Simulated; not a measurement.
Values are calculated unless marked as measured or tabulated.
Lr2+, configuration [Rn] 5f14 7s1.

Level of theory: non-relativistic Kohn-Sham, PBE, spin-polarised, spherical densities, point nucleus; open shells are filled with parallel spins first (spin-orbit coupling, left out, can overturn this in heavy ions); relativity is left out, which matters for an element this heavy (a radial shooting solver on a logarithmic mesh with Libxc functionals).

Energy parts (eV):
part                       energy
total                  -913277.14
kinetic                 913113.87
electron-nucleus      -2166032.15
Hartree                 353915.14
exchange-correlation    -14273.99

Orbitals (lengths in bohr, moments of r in powers of bohr; <r^-3> diverges for s and p1/2; r(max) is where P^2 peaks):
\begin{tabular}{lrrrrr}
orbital & occ. & eigenvalue (eV) & <r^2> & <r^-3> & r(max) \\ \hline
1s up & 1 & -127024.9 & 0.0002874 & - & 0.009745 \\
1s down & 1 & -127024.9 & 0.0002874 & - & 0.009745 \\
2s up & 1 & -22547.83 & 0.004375 & - & 0.05256 \\
2s down & 1 & -22547.82 & 0.004375 & - & 0.05256 \\
2p up & 3 & -21899.43 & 0.003203 & 40040 & 0.04062 \\
2p down & 3 & -21899.42 & 0.003203 & 40040 & 0.04062 \\
3s up & 1 & -5900.354 & 0.02591 & - & 0.1410 \\
3s down & 1 & -5900.351 & 0.02591 & - & 0.1410 \\
3p up & 3 & -5574.964 & 0.02350 & 9289 & 0.1318 \\
3p down & 3 & -5574.961 & 0.02350 & 9289 & 0.1318 \\
3d up & 5 & -4966.855 & 0.01759 & 1712 & 0.1022 \\
3d down & 5 & -4966.852 & 0.01759 & 1712 & 0.1022 \\
4s up & 1 & -1582.680 & 0.1119 & - & 0.3031 \\
4s down & 1 & -1582.674 & 0.1119 & - & 0.3031 \\
4p up & 3 & -1426.316 & 0.1110 & 2536 & 0.2989 \\
4p down & 3 & -1426.309 & 0.1110 & 2536 & 0.2989 \\
4d up & 5 & -1133.113 & 0.1071 & 436.0 & 0.2850 \\
4d down & 5 & -1133.106 & 0.1071 & 436.0 & 0.2850 \\
4f up & 7 & -721.9464 & 0.09433 & 119.5 & 0.2365 \\
4f down & 7 & -721.9406 & 0.09433 & 119.5 & 0.2365 \\
5s up & 1 & -359.5044 & 0.4469 & - & 0.6052 \\
5s down & 1 & -359.4936 & 0.4469 & - & 0.6052 \\
5p up & 3 & -294.5794 & 0.4784 & 660.9 & 0.6182 \\
5p down & 3 & -294.5676 & 0.4784 & 660.9 & 0.6182 \\
5d up & 5 & -178.5618 & 0.5669 & 97.82 & 0.6485 \\
5d down & 5 & -178.5462 & 0.5668 & 97.82 & 0.6485 \\
6s up & 1 & -60.8287 & 2.300 & - & 1.298 \\
6s down & 1 & -60.7282 & 2.292 & - & 1.298 \\
6p up & 3 & -42.8280 & 2.903 & 95.46 & 1.416 \\
6p down & 3 & -42.6749 & 2.880 & 96.11 & 1.415 \\
5f up & 7 & -38.9421 & 1.012 & 16.31 & 0.7354 \\
5f down & 7 & -38.9048 & 1.010 & 16.33 & 0.7353 \\
6d up & 0 & -17.7406 & 6.173 & 6.932 & 1.868 \\
6d down & 0 & -17.2882 & 5.891 & 7.262 & 1.849 \\
7s up & 1 & -15.6189 & 13.80 & - & 3.218 \\
7s down & 0 & -14.5991 & 13.16 & - & 3.164 \\
7p up & 0 & -11.8592 & 18.82 & 13.00 & 3.735 \\
\end{tabular}

The highest occupied level is 7s up at -15.619 eV. The configuration is held as typed, so some empty levels lie below it. Spin moment in Bohr magnetons: 1. Summed over all electrons, <r^2> = 63.01 bohr^2, which gives a Langevin (diamagnetic) susceptibility term of -49.9 x 10^-6 cm^3/mol.

Timing: the calculation behind this took 0.29 s (wall time) on one thread (processor not recorded).
